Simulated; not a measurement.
Results of a calculation; reference values are marked as such.
All-electron atom: Fl I in [Rn] 5f14 6d10 7s2 7p2 (a chosen configuration; the ground configuration is not known).

Code: a radial shooting solver on a logarithmic mesh with Libxc functionals. Model: scalar-relativistic Kohn-Sham, r2SCAN, spin-unpolarised, spherical densities, finite nucleus; meta-GGA in the generalised Kohn-Sham scheme; Fermi nuclear charge, rms radius 6.1 fm (estimated from 0.836 A^(1/3) + 0.57 fm).

Energy parts (eV):
total: -1339814.60
kinetic: 1802603.61
electron-nucleus: -3596829.41
Hartree: 473610.53
exchange-correlation: -19199.33

Orbitals (lengths in bohr, moments of r in powers of bohr; <r^-3> diverges for s and p1/2; r(max) is where P^2 peaks):
| orbital | occ. | eigenvalue (eV) | <r> | <r^-3> | <1/r> | r(max) |
|---|---|---|---|---|---|---|
| 1s | 2 | -202026.8 | 0.009467 | - | 196.4 | 0.005005 |
| 2s | 2 | -41551.05 | 0.03978 | - | 46.36 | 0.03306 |
| 2p | 6 | -30792.62 | 0.04059 | 126800 | 32.17 | 0.03107 |
| 3s | 2 | -11208.58 | 0.1041 | - | 16.42 | 0.09611 |
| 3p | 6 | -8340.794 | 0.1145 | 33710 | 12.61 | 0.1053 |
| 3d | 10 | -6661.470 | 0.1060 | 2865 | 11.29 | 0.08761 |
| 4s | 2 | -3242.512 | 0.2221 | - | 7.154 | 0.2134 |
| 4p | 6 | -2314.123 | 0.2507 | 9883 | 5.751 | 0.2403 |
| 4d | 10 | -1673.149 | 0.2593 | 795.0 | 5.127 | 0.2434 |
| 4f | 14 | -1088.024 | 0.2458 | 186.1 | 4.754 | 0.2051 |
| 5s | 2 | -858.7886 | 0.4385 | - | 3.376 | 0.4253 |
| 5p | 6 | -550.7892 | 0.5088 | 2826 | 2.743 | 0.4891 |
| 5d | 10 | -315.2426 | 0.5720 | 203.5 | 2.350 | 0.5368 |
| 5f | 14 | -100.0348 | 0.6724 | 35.85 | 1.926 | 0.5875 |
| 6s | 2 | -164.6390 | 0.8861 | - | 1.558 | 0.8368 |
| 6p | 6 | -79.3949 | 1.109 | 589.9 | 1.191 | 1.017 |
| 6d | 10 | -17.8063 | 1.543 | 26.27 | 0.8404 | 1.292 |
| 7s | 2 | -16.0353 | 2.169 | - | 0.5946 | 1.886 |
| 7p | 2 | -3.1902 | 3.583 | 42.02 | 0.3530 | 2.824 |

The highest occupied level is 7p at -3.190 eV. The electron density at the nucleus is 4.886e+07 e/bohr^3 (large components only). The density falls to 0.001 e/bohr^3 at r = 4.85 bohr.

Timing: the calculation behind this needed 0.18 s (wall time) on one thread (processor not recorded).
